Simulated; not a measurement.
A structure drawn as `C[SiH](O)[SbH2]`, with this starting geometry:

```xyz
11

C    -0.945    0.687   -0.455
Si   -0.002   -0.339    0.707
O     0.684    0.660    1.883
Sb    1.872   -1.476   -0.583
H    -1.456    0.039   -1.260
H    -1.817    1.240    0.084
H    -0.327    1.463   -0.960
H    -0.844   -1.294    1.348
H    -0.060    1.054    2.454
H     2.234   -0.034   -1.408
H     0.659   -2.000   -1.809
```

Total charge 0; spin multiplicity 1. Sb takes the def2 core potential.

**Question.** Relax it with the program at PBE-D4/def2-SVP and then PBE0-D4/def2-TZVP. Is the drawn bonding still there?

**Answer.** Yes, every drawn bond is still there and no new one forms.

**Question.** Give the relaxed structure. (Estimate.)

**Answer.** Computed: 
Z-matrix (Å, degrees):
```
C
Si 1 1.866
H 1 1.093 2 110.1
H 1 1.094 2 111.0 3 119.5
H 1 1.092 2 110.9 3 -119.7
O 2 1.656 1 111.9 3 179.1
Sb 2 2.571 1 114.0 3 61.3
H 2 1.495 1 108.4 3 -59.2
H 6 0.959 2 117.6 1 61.1
H 7 1.710 2 91.0 1 36.3
H 7 1.712 2 89.7 1 -54.8
```
No frequency check was run.

Atoms count as bonded under 1.1 times the sum of their covalent radii (H–H under 0.85 Å, pairs among N, O and F under 1.55 Å), and a drawn bond as lost past 1.3 times.

Wall time of a run on this molecule (11 atoms): PBE0-D4/def2-TZVP relaxation, 49 s. It ran on 4 threads of Arm Neoverse V1. The host was shared, and the program was a development build.
